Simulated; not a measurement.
Species: C₂H₆FGe (charge 0, doublet). SMILES: [CH3][Ge]([CH3])[F]
Geometry from a B3LYP-D3(BJ)/def2-TZVP optimisation:
```xyz
10

C      1.5511    -0.9659    -0.4145
Ge     0.0654     0.1207     0.3138
C     -1.6823    -0.8013     0.1960
F     -0.0840     1.4619    -0.8388
H      1.6832    -1.8671     0.1839
H      2.4754    -0.3919    -0.4160
H      1.2931    -1.2396    -1.4396
H     -2.4828    -0.1395     0.5201
H     -1.6754    -1.6961     0.8180
H     -1.8430    -1.0800    -0.8475
```
Charge 0, spin multiplicity 2.

Wanted: atomisation energy, in kcal/mol. Set-up: non-relativistic; six Cartesian d functions in 6-31G* and its kin unless marked 5d; open shells spin-unrestricted; atomisation electronic, to ground-state atoms; dispersion terms only where a functional's name holds one; spin-orbit terms left out. First-principles rows: single points at B3LYP-D3(BJ) geometries.

| species | coefficient | E at PBE/6-31G*, Eh | E at B3LYP/def2-TZVPD, Eh |
|---|---|---|---|
| [CH3][Ge]([CH3])[F] | -1 | -2255.86737 | -2256.81623 |
| C atom | +2 | -37.78288 | -37.85953 |
| F atom | +1 | -99.61359 | -99.77110 |
| Ge atom | +1 | -2076.33108 | -2076.96538 |
| H atom | +6 | -0.49743 | -0.50215 |

 1 Eh = 627.5095 kcal/mol.

Q: Work the quantity out at each level.

A: 
- PBE/6-31G*: the sum of coefficient times E is 1.37236 Eh, or 861.17 kcal/mol. Result: 861.2 kcal/mol.
- B3LYP/def2-TZVPD: the sum of coefficient times E is 1.34779 Eh, or 845.75 kcal/mol. Result: 845.8 kcal/mol.
